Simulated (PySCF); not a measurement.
A side-by-side comparison of computed properties.

First species: CH₈N₂OSi₂.
Numbering: `[NH2:1][SiH2:2][SiH2:3][NH:4][CH:5]=[O:6]` (hydrogens: H7, H8 on N1; H9, H10 on Si2; H11, H12 on Si3; H13 on N4; H14 on C5)

Structure used (GFN2-xTB), in Å, numbered top down from 1:
```xyz
14
CH8N2OSi2 angstrom
N     -2.672   -0.019   -0.256
Si    -1.148    0.408    0.470
Si     0.345   -0.571   -0.990
N      1.944   -0.368   -0.236
C      2.099    0.244    0.937
O      1.199    0.723    1.591
H     -3.513    0.168    0.266
H     -2.840    0.188   -1.227
H     -1.283   -0.212    1.787
H     -0.983    1.867    0.580
H      0.344   -2.021   -1.247
H      0.584    0.026   -2.320
H      2.778   -0.723   -0.673
H      3.145    0.290    1.296
```

Second species: C3H8S2Si.
Atom-mapped SMILES: `[CH2:1]=[CH:2][S:3][SiH2:4][S:5][CH3:6]` (hydrogens: H7, H8 on C1; H9 on C2; H10, H11 on Si4; H12, H13, H14 on C6)

Levels: B3LYP/def2-SVPD for dipole moment, HOMO energy, LUMO energy, HOMO–LUMO gap, static isotropic polarisability and electronic spatial extent ⟨r²⟩ about the centre of nuclear charge; TDDFT B3LYP/def2-SVPD for lowest singlet excitation; TDA B3LYP/def2-SVPD for lowest triplet excitation (Tamm–Dancoff); GFN2-xTB for rotational constant A and rotational constant C. Geometries: GFN2-xTB. All species are isolated and taken at one optimised geometry, non-relativistic unless stated. Electronic properties by PySCF.

The conformers computed, where there is a choice (atom-mapped SMILES and torsion angles):
- `[NH2:1][SiH2:2][SiH2:3][NH:4][CH:5]=[O:6]`: N1–Si2–Si3–N4 -173°, Si2–Si3–N4–C5 0°, Si3–N4–C5–O6 -1°, H–N1–Si2–Si3 171°, H–N1–Si2–Si3 -53°
- `[CH2:1]=[CH:2][S:3][SiH2:4][S:5][CH3:6]`: C1–C2–S3–Si4 -173°, C2–S3–Si4–S5 178°, S3–Si4–S5–C6 -179°

Values for the first species:

- Dipole moment: 2.69 D
- HOMO energy: -6.81 eV
- LUMO energy: -0.59 eV
- HOMO–LUMO gap: 6.22 eV
- Lowest singlet excitation: 5.22 eV
- Lowest triplet excitation (Tamm–Dancoff): 5.03 eV
- Static isotropic polarisability: 87.1 au
- Electronic spatial extent ⟨r²⟩ about the centre of nuclear charge: 1016 bohr²
- Rotational constant A: 3.970 GHz
- Rotational constant C: 1.161 GHz

Problem. Estimate the same properties for the second species, and the change in each.

Solution. 
| property | first | second | second less first |
| --- | --- | --- | --- |
| dipole moment | 2.69 D | 2.45 D | -0.24 D |
| HOMO energy | -6.81 eV | -6.41 eV | +0.40 eV |
| LUMO energy | -0.59 eV | -0.52 eV | +0.07 eV |
| HOMO–LUMO gap | 6.22 eV | 5.89 eV | -0.33 eV |
| lowest singlet excitation | 5.22 eV | 4.97 eV | -0.25 eV |
| lowest triplet excitation (Tamm–Dancoff) | 5.03 eV | 3.90 eV | -1.13 eV |
| static isotropic polarisability | 87.1 au | 110.5 au | +23.4 au |
| electronic spatial extent ⟨r²⟩ about the centre of nuclear charge | 1016 bohr² | 1641 bohr² | +625 bohr² |
| rotational constant A | 3.970 GHz | 7.880 GHz | +3.910 GHz |
| rotational constant C | 1.161 GHz | 0.681 GHz | -0.480 GHz |

On the first: The dipole equals about 9.0 × 10⁻³⁰ C·m (1 D = 3.33564 × 10⁻³⁰ C·m). No computed singlet falls in the visible range (750 to 380 nm, 1.65 to 3.26 eV); S1 lies 1.96 eV above its blue end.

On the second: In wavenumbers S1 is 40100 cm⁻¹ (1 eV = 8065.54 cm⁻¹). The dipole matches unit charges of opposite sign 0.51 Å apart (1 e·Å = 4.8032 D).

Cost: of two timed runs behind this (TDDFT B3LYP/def2-SVPD; inputs of 14 atoms), the shorter took 56 s of wall time and the longer 58 s, on one thread of Arm Neoverse V1 or Intel Xeon at 2.5 GHz. The hosts were shared, so the times are rough.
